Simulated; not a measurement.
Reaction (redistribution): `[NH2][SnH2][Cl]` + `CN([SiH3])[SiH2]O` → `[CH3][SnH]([NH2])[Cl]` + `O[SiH2]N[SiH3]`

Program: an electronic-structure code. Geometries: PBE0-D4/def2-TZVP. ΔE: electronic, gas phase. CCSD(T)/CBS adds triple-zeta CCSD(T) − MP2 to the extrapolated MP2 energy (def2 sets, frozen cores). Functionals use def2-TZVPP. B3LYP here is the variant with VWN-RPA as its local correlation; programs differ in this. def2 core potentials past Kr. For Sn outer-core shells are correlated without core-valence functions, which leaves a few kJ/mol of doubt a bond. Each species was taken in one conformer, which may not be the lowest.

```csv
level,ΔE (kJ/mol),difference from CCSD(T)/CBS
PBE-D4,-64.3,13.2
r2SCAN-D4,-70.1,7.4
PBE0-D4,-66.7,10.8
B3LYP-D4,-66.2,11.3
ωB97X-V,-66.5,11.0
ωB97M-V,-69.2,8.3
B2PLYP,-71.9,5.6
PBE,-66.7,10.8
r2SCAN,-70.7,6.8
PBE0,-68.7,8.8
B3LYP,-70.0,7.5
HF/def2-TZVPP,-70.7,6.8
MP2/def2-TZVPP,-76.9,0.6
SCS-MP2/def2-TZVPP,-72.9,4.6
CCSD/def2-TZVPP,-71.5,6.0
CCSD(T)/def2-TZVPP,-70.8,6.7
HF/def2-QZVPP,-71.3,6.2
MP2/def2-QZVPP,-80.9,-3.4
SCS-MP2/def2-QZVPP,-76.9,0.6
HF/CBS(def2),-71.3,6.2
MP2/CBS(def2),-83.6,-6.1
CCSD/CBS(def2),-78.2,-0.7
CCSD(T)/CBS,-77.5,0
```

Largest T1 diagnostic among the species: 0.012.

The D4 term adds +3.7 kJ/mol with B3LYP and +2.0 kJ/mol with PBE0; it sums over pairs of atoms, weighted by their polarisabilities, and B3LYP, whose exchange is more repulsive, gets the larger term.

CCSD(T)/CBS has its own doubt, a few kJ/mol and more with outer-core shells, so smaller differences from it don't rank the levels.

Wall-clock times of runs on species here (7 to 14 atoms): PBE-D4/def2-TZVPP single point (4 runs), 1.9 to 7 s each on 2 to 4 threads, plus one NVIDIA H100 GPU for one of the runs; PBE0-D4/def2-TZVP vibrational analysis, 2.7 min on 4 threads. They ran on various AMD EPYC and Arm Neoverse processors. The hosts and some GPUs were shared with other jobs. The program was a development build.
